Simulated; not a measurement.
The numbers below are computed, except where a source is named.
All-electron atom: Cm56+ in [Kr] 4d4 (the NIST ground configuration).

Level of theory: Dirac Kohn-Sham, LB94 model potential, spin-unpolarised, spherical densities, finite nucleus; open shells fill j = l - 1/2 first; Fermi nuclear charge, rms radius 5.8153 fm (a radial shooting solver on a logarithmic mesh with Libxc functionals).

Energy parts (Ry):
kinetic: 73828.5934
electron-nucleus: -141892.3392
Hartree: 10982.2747
(The LB94 potential has no energy functional, so no total or exchange-correlation energy is given.)

Orbitals (lengths in bohr, moments of r in powers of bohr; r(max) is where P^2 peaks; r(90%) holds 90 % of the orbital's charge):
orbital  occ.  eigenvalue (Ry)  r(90%)    r(max)      <r^2>       <r^4>
1s1/2       2        -9689.641  0.0238  0.007505  0.0002313   1.552e-07
2s1/2       2        -2025.012  0.0838   0.04540   0.003374  0.00002048
2p1/2       2        -1967.178  0.0722   0.03193   0.002295  0.00001149
2p3/2       4        -1616.087  0.0865   0.04142   0.003450  0.00002339
3s1/2       2        -680.9768   0.201    0.1279    0.02144   0.0006939
3p1/2       2        -654.4934   0.193    0.1179    0.01910   0.0005789
3p3/2       4        -570.7075   0.218    0.1362    0.02474   0.0009465
3d3/2       4        -529.1994   0.194    0.1042    0.01838   0.0005834
3d5/2       6        -512.4620   0.201    0.1090    0.01985   0.0006691
4s1/2       2        -316.0037   0.393    0.2726    0.08626     0.01039
4p1/2       2        -304.1234   0.390    0.2665    0.08367    0.009967
4p3/2       4        -276.5929   0.427    0.2961     0.1014     0.01447
4d3/2       4        -258.3053   0.417    0.2786    0.09355     0.01281
4d5/2       0        -252.7747   0.427    0.2865    0.09831     0.01407

The highest occupied level is 4d3/2 at -3514.4 eV. Summed over all electrons, <r^2> = 1.518 bohr^2, which gives a Langevin (diamagnetic) susceptibility term of -1.2 x 10^-6 cm^3/mol. The density falls to 0.001 e/bohr^3 at r = 0.80 bohr. The electron density at the nucleus is 8.681e+06 e/bohr^3. For comparison, the ionisation energy in NIST's Atomic Spectra Database is 3515 eV (theoretical). In exact Kohn-Sham theory the highest level is minus the ionisation energy, but local and semilocal functionals leave it too shallow, through self-interaction and a potential that decays too fast; potentials with the right tail come closer.

Beside tabulated values, note that spin-unpolarised runs miss the spin-polarisation part of the exchange energy of open shells.

The run behind this took 0.12 s of wall time on one thread (processor not recorded).
